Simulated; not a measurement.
Correlation energies from several functionals, in hartree. Species: He [He]; Ce4+ [Xe]; Sb [Kr] 4d10 5s2 5p3; Sn2+ [Kr] 4d10 5s2; Ca+ [Ar] 4s1. Calculated with a radial shooting solver on a logarithmic mesh with Libxc functionals: non-relativistic Kohn-Sham, r2SCAN, spin-polarised, spherical densities, point nucleus; meta-GGA in the generalised Kohn-Sham scheme. Every spin shell is full or empty, so the densities are truly spherical. Functionals are evaluated on that one density, not self-consistently.

functional,He,Ce4+,Sb,Sn2+,Ca+
PW92,-0.11213,-5.4018,-4.8339,-4.6738,-1.5359
VWN5,-0.11253,-5.4247,-4.8554,-4.6943,-1.5431
PZ,-0.11194,-5.4028,-4.8307,-4.6723,-1.5330
Chachiyo,-0.10909,-5.3356,-4.7692,-4.6132,-1.5096
PBE,-0.041449,-3.0255,-2.7041,-2.5984,-0.75014
PBEsol,-0.052005,-3.4164,-3.0594,-2.9398,-0.87133
LYP,-0.043754,-2.8299,-2.5538,-2.4751,-0.80358
P86,-0.043333,-3.4343,-3.0668,-2.9453,-0.85672
PW91,-0.045349,-3.2722,-2.9209,-2.8097,-0.82222
AM05,-0.097577,-5.0452,-4.5060,-4.3547,-1.3978
revTPSS,-0.045725,-3.0594,-2.7382,-2.6316,-0.76954
SCAN,-0.037809,-3.0124,-2.6981,-2.5934,-0.74182
r2SCAN,-0.037809,-3.0315,-2.7142,-2.6083,-0.74900
B95,-0.041849,-3.7468,-3.2836,-3.1792,-0.88759
Tao-Mo,-0.028791,-2.9297,-2.6106,-2.5119,-0.69479

Time and hardware: 5 timed runs behind this took 0.05 to 0.15 s of wall time each (median 0.14 s), on one thread (processor not recorded).
